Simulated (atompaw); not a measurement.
## Cutoff test, Ra, PAW (atompaw)

atompaw 4.2.0.5 input, output lines left out:

```
Ra 88
GGA-PBE scalarrelativistic loggrid 2001 logderivrange -5 5 251
7 7 6 4 0 0
7 1 0
6 2 0
0 0 0
c
c
c
c
c
v
v
c
c
c
c
v
v
c
c
c
v
c
2
3.00 2.65 2.60 2.35
n
n
y
0.2
n
custom rrkj gramschmidtortho sinc
bessel
2.45
3.00
3.00
3.00
3.00
3.00
```

The pseudo-atom Hamiltonian at the reference potential is diagonalised in spherical Bessel functions j_l(qr) that vanish at 20 bohr, with q² up to the cutoff. All-electron valence levels (Ry): 6s -2.5699, 7s -0.2412, 6p -1.2186, 7p -0.0741, 6d -0.0964.

**Question.** How do the lowest levels (Ry) of each channel move with the cutoff, and are there ghosts?

**Answer.**

```csv
cutoff (Ry),s #1,s #2,p #1,p #2,p #3,d #1,d #2,f #1,Σ f·Δε (mRy)
8,-2.5685,-0.2372,-1.2175,-0.0705,0.0546,-0.0952,0.0485,0.0833,17.4
10,-2.5697,-0.2406,-1.2183,-0.0725,0.0535,-0.0962,0.0483,0.0833,3.2
12,-2.5697,-0.2411,-1.2184,-0.0736,0.0529,-0.0964,0.0483,0.0833,1.9
15,-2.5698,-0.2411,-1.2185,-0.0739,0.0527,-0.0964,0.0483,0.0833,0.8
18,-2.5699,-0.2412,-1.2186,-0.0740,0.0527,-0.0964,0.0483,0.0833,0.3
21,-2.5699,-0.2412,-1.2186,-0.0740,0.0527,-0.0964,0.0483,0.0833,0.2
400,-2.5699,-0.2412,-1.2186,-0.0740,0.0526,-0.0964,0.0483,0.0833,0.0
```

Result: no extra level below or beside the all-electron valence levels (s, p, d, f tested); 10 mRy is reached at 10 Ry and 1 mRy at 15 Ry.

Time and hardware: the atompaw run behind this took 15 s on one thread (processor not recorded).
